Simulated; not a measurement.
CH$_{8}$GeO$_{2}$Si, SMILES `[CH3][Ge]([OH])([OH])[SiH3]` at its PBE0-D4/def2-TZVP geometry, where that method's forces vanish. The species carries charge 0 and has multiplicity 1.

| atom | x (Å) | y (Å) | z (Å) |
| --- | --- | --- | --- |
| C1 | 1.212 | 0.569 | -1.367 |
| Ge2 | 0.086 | -0.373 | -0.098 |
| O3 | -0.922 | -1.415 | -1.144 |
| O4 | 1.055 | -1.427 | 0.973 |
| Si5 | -1.241 | 0.904 | 1.424 |
| H6 | 0.604 | 1.218 | -1.999 |
| H7 | 1.955 | 1.171 | -0.844 |
| H8 | 1.721 | -0.158 | -2.003 |
| H9 | -1.513 | -1.980 | -0.640 |
| H10 | 1.626 | -2.023 | 0.482 |
| H11 | -2.156 | -0.005 | 2.164 |
| H12 | -0.374 | 1.629 | 2.388 |
| H13 | -2.053 | 1.891 | 0.663 |

(1) For each bond, give half the difference of the two atoms' forces along it (eV/Å; positive pushes the atoms apart) under PBE-D4, r2SCAN-D4, B3LYP-D4, ωB97M-V in def2-TZVPP. (Estimate.)

Answers

(1) The program gave:
| bond | length (Å) | PBE-D4 | r2SCAN-D4 | B3LYP-D4 | ωB97M-V |
| --- | --- | --- | --- | --- | --- |
| C1–Ge2 | 1.940 | -0.01 | 0.02 | 0.11 | -0.01 |
| C1–H6 | 1.091 | 0.08 | -0.02 | -0.07 | -0.04 |
| C1–H7 | 1.090 | 0.10 | -0.01 | -0.07 | -0.03 |
| C1–H8 | 1.092 | 0.09 | -0.02 | -0.08 | -0.05 |
| Ge2–O3 | 1.788 | 0.35 | 0.08 | 0.22 | 0.09 |
| Ge2–O4 | 1.788 | 0.33 | 0.07 | 0.20 | 0.08 |
| Ge2–Si5 | 2.389 | -0.18 | -0.05 | -0.02 | -0.05 |
| O3–H9 | 0.960 | 0.37 | 0.05 | -0.04 | -0.06 |
| O4–H10 | 0.961 | 0.38 | 0.04 | -0.04 | -0.06 |
| Si5–H11 | 1.487 | 0.08 | -0.01 | -0.08 | -0.10 |
| Si5–H12 | 1.486 | 0.08 | -0.01 | -0.08 | -0.10 |
| Si5–H13 | 1.487 | 0.09 | -0.01 | -0.08 | -0.10 |

B3LYP here is the variant with VWN-RPA as its local correlation; programs differ in this.

Wall-clock times of runs on this molecule (13 atoms): r2SCAN-D4/def2-TZVPP single point, 2.4 s; PBE0-D4/def2-TZVPP single point, 2.8 s; B3LYP-D4/def2-TZVPP single point, 3.1 s; wB97M-V/def2-TZVPP single point, 3.6 s; PBE-D4/def2-TZVPP single point, 7 s; PBE0-D4/def2-TZVP relaxation, 54 s. They ran on one NVIDIA H100 GPU, with 2 threads of AMD EPYC 7R13. The hosts and some GPUs were shared, and the program was a development build.
